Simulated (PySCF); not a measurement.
Several structures and their simulated spectra, in scrambled order.

A. `O[SiH2]c1ccccc1`
B. `F[C@H]1[C@@H]2[C@@](C#N)(C=C2)C1=O`
C. `c1n2c(ccc1C1CC1)cnn2`

Spectrum 1. 1H NMR (500 MHz, computed): δ 8.22 (s, 1H), 8.15 (m, 1H), 7.93 (d, 1H), 7.43 (d, 1H), 1.73 (m, 1H), 1.30 (m, 2H), 0.82 (m, 2H). 13C{1H} NMR (computed): δ 140.0 (C), 139.0 (C), 131.8 (CH), 128.8 (CH), 122.7 (CH), 121.0 (CH), 17.0 (CH2), 16.3 (CH).

Spectrum 2. 1H NMR (500 MHz, computed): δ 7.75 (m, 2H), 7.70 (m, 2H), 7.69 (m, 1H), 5.51 (s, 2H), 1.25 (br s, 1H). 13C{1H} NMR (computed): δ 141.1 (C), 138.1 (CH), 135.7 (CH), 133.4 (CH).

Spectrum 3. 1H NMR (500 MHz, computed): δ 6.83 (m, 1H), 6.40 (d, 1H), 5.46 (m, 1H), 3.56 (m, 1H). 13C{1H} NMR (computed): δ 197.7 (C), 152.2 (CH), 142.7 (CH), 117.4 (C), 96.2 (CH), 57.0 (C), 48.1 (CH).

All values are calculated (PySCF): GFN2-xTB geometry, shielding tensors at PBE0/pcSseg-1 (GIAO). One averaged value for each set of equivalent atoms, a single conformation, in vacuum, relativity neglected.

Referencing at the same level of theory: 1H (31.72 ppm) and 13C (186.93 ppm) vs TMS. Splittings of carbon signals by F and P are missing where no couplings were computed. Where no couplings were computed, multiplicities follow the n + 1 count of equivalent neighbours, and m marks all less simple cases (inequivalent or close neighbours, rings, F or P nearby). Shifts are as computed. Against solution values, carbons near 30 ppm lie about +3 ppm off and those near 130 ppm about +5 ppm. Of 1211 compounds with measured shifts, 218 miss one by over three times the rms of a fit or turn the order of signals round; such compounds aren't used in these exercises. OH and NH positions are gas-phase values without hydrogen bonding to other molecules.

Question: Which spectrum belongs to which compound?

Answer: 1–C, 2–A, 3–B.

- Spectrum 1 (C): 8 13C signals; δC 131.8 is an aromatic CH; δC 17.0 is a three-membered-ring carbon.
- Spectrum 2 (A): 4 13C signals; δC 138.1 is an aromatic CH; δC 135.7 is an aromatic CH.
- Spectrum 3 (B): 7 13C signals; δC 197.7 is a ketone carbonyl carbon; δC 152.2 is an alkene CH.

Timing: 3 timed runs behind this (PBE0/pcSseg-1 NMR shielding; inputs of 14 to 21 atoms) took 25 s to 2.1 min of wall time each, on one thread of Arm Neoverse N1 (where recorded). Some hosts were shared with other jobs.
